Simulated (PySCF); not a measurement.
## Substituent effects on heavy-element NMR

GIAO PBE0/pcSseg-1 with x2c-TZVPall-2c (s decontracted) on the heavy atoms, X2C, PBE0-D3(BJ)/def2-SVP geometries, gas phase, PySCF. M is the heaviest atom of each compound, L the lightest kind of atom bonded to it; the spin change is spin–orbit less spin-free X2C; one conformer each, equivalent atoms averaged; a dash stands where the basis or a missing run makes a value unusable.

Known, with spin–orbit coupling:
```
      compound  M  σ(M), ppm  δ(M), ppm (reference)  L  σ(L), ppm  spin change at L, ppm  size of Vzz(M), au  ρ(M) less the first compound's, bohr⁻³
[W(CCH)(CO)5]-  W       8372            -4 (W(CO)6)  C       80.8                  +12.7                1.34                                       –
```

Question: Order these by σ(W) at this level, least shielded first.
A. [WMe(CO)5]-
B. [W(CN)(CO)5]-
C. [W(PH2)(CO)5]-

Answer: A (8298 ppm), C (8344 ppm), B (8398 ppm).

All values:
| compound | M | σ(M), ppm | δ(M), ppm (reference) | L | σ(L), ppm | spin change at L, ppm | size of Vzz(M), au | ρ(M) less the first compound's, bohr⁻³ |
| --- | --- | --- | --- | --- | --- | --- | --- | --- |
| [W(CN)(CO)5]- | W | 8398 | -30 (W(CO)6) | C | 53.6 | +11.5 | 0.92 | -0.6 |
| [WMe(CO)5]- | W | 8298 | 71 (W(CO)6) | C | 220.3 | +12.6 | 1.36 | +0.5 |
| [W(PH2)(CO)5]- | W | 8344 | 25 (W(CO)6) | C | -33.8 | +10.9 | 0.17 | -0.3 |

Run times: 8 timed runs behind this (inputs of 13 to 15 atoms) took 4.1 to 25 min of wall time each (median 11 min), on one thread of various Arm Neoverse and Intel Xeon processors. The hosts were shared with other jobs.
